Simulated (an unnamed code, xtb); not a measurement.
Breaking the O4–H5 bond in H3OSb (SMILES [OH][SbH2]) (multiplicity 1 held, fragments rigid). Energies count from the point at 0.963 Å.
Geometry at that point (charge 0, multiplicity 1):
```xyz
5

Sb    -0.13992    -0.18850     0.17284
H     -1.57926    -0.00124    -0.74909
H      0.34633    -1.50101    -0.82597
O      0.87678     1.17036    -0.87103
H      1.35452     1.75302    -0.27170
```

| level | energy at R = 3.081 Å (eV) | cost |
|---|---|---|
| GFN2-xTB | 5.339 | - |
| R-HF/def2-SVP | 9.278 | - |
| U-HF/def2-SVP | 3.547 | - |
| R-MP2/def2-SVP | 5.756 | - |
| U-MP2/def2-SVP | 5.009 | - |
| R-SCS-MP2/def2-SVP | 5.333 | - |
| U-SCS-MP2/def2-SVP | 4.951 | - |
| R-CCSD/def2-SVP | 5.459 | - |
| U-CCSD/def2-SVP | 4.745 | - |
| R-CCSD(T)/def2-SVP | 4.363 | - |
| U-CCSD(T)/def2-SVP | 4.762 | - |
| R-CCSDT/def2-SVP | 4.794 | - |
| R-CCSDT(Q)/def2-SVP | 4.683 | - |
| CASSCF(4,3)/def2-SVP | 4.228 | - |
| SC-NEVPT2 on CASSCF(4,3)/def2-SVP | 4.989 | ×2 |
| FIC-NEVPT4(SD) on CASSCF(4,3)/def2-SVP | 4.809 | ×1 |
| FIC-MRCISD on CASSCF(4,3)/def2-SVP | 4.729 | - |
| FIC-MRCISD+Q on CASSCF(4,3)/def2-SVP | 4.751 | ×1 |

The rows run from 3.547 (U-HF/def2-SVP) to 9.278 eV (R-HF/def2-SVP). In def2-SVP the value moves U-HF 3.547, U-MP2 5.009, U-CCSD 4.745, U-CCSD(T) 4.762, a shift of 1.216 from U-HF to U-CCSD(T). At this stretched bond R-CCSD (5.459 eV) ends too high and R-CCSD(T) (4.363 eV), whose triples correction overshoots, too low, against 4.751 eV from FIC-MRCISD+Q: both are failures of these methods on a closed-shell reference, not the bond's true energy.

R- and RO- levels are restricted; in cc, def2 and unpolarised 6-31G sets they are followed outwards from rest. Unrestricted levels (U-) break spin symmetry where that is lower. Active spaces are followed from a long bond inwards. Levels need not reach the same state.

Cores are frozen in the correlated methods. Filled d and f shells under p-block atoms count as core.

Doubts at one or more of the structures used: a restricted determinant that unrestricted orbitals would lower (R-HF/def2-SVP, R-MP2/def2-SVP, R-SCS-MP2/def2-SVP, R-CCSD/def2-SVP, R-CCSD(T)/def2-SVP, R-CCSDT/def2-SVP, R-CCSDT(Q)/def2-SVP); a spin-contaminated determinant (U-HF/def2-SVP, U-MP2/def2-SVP, U-SCS-MP2/def2-SVP, U-CCSD/def2-SVP, U-CCSD(T)/def2-SVP); other coupled-cluster roots lie near (R-CCSD/def2-SVP, R-CCSD(T)/def2-SVP, R-CCSDT/def2-SVP, R-CCSDT(Q)/def2-SVP); active orbitals that take no part (CASSCF(4,3)/def2-SVP, SC-NEVPT2 on CASSCF(4,3)/def2-SVP, FIC-NEVPT4(SD) on CASSCF(4,3)/def2-SVP, FIC-MRCISD on CASSCF(4,3)/def2-SVP, FIC-MRCISD+Q on CASSCF(4,3)/def2-SVP).

Codes used: unnamed code; xtb for the GFN methods.  In def2 rows elements past Kr take small-core potentials, without spin–orbit coupling. The GFN methods have no spin term and hold the electronic entropy of 300 K.

Costs are rough ratios of core time to FIC-NEVPT4(SD) on CASSCF(4,3)/def2-SVP (about 1.9 s over the structures, on one shared machine); a dash marks a level with no comparable run of its own.
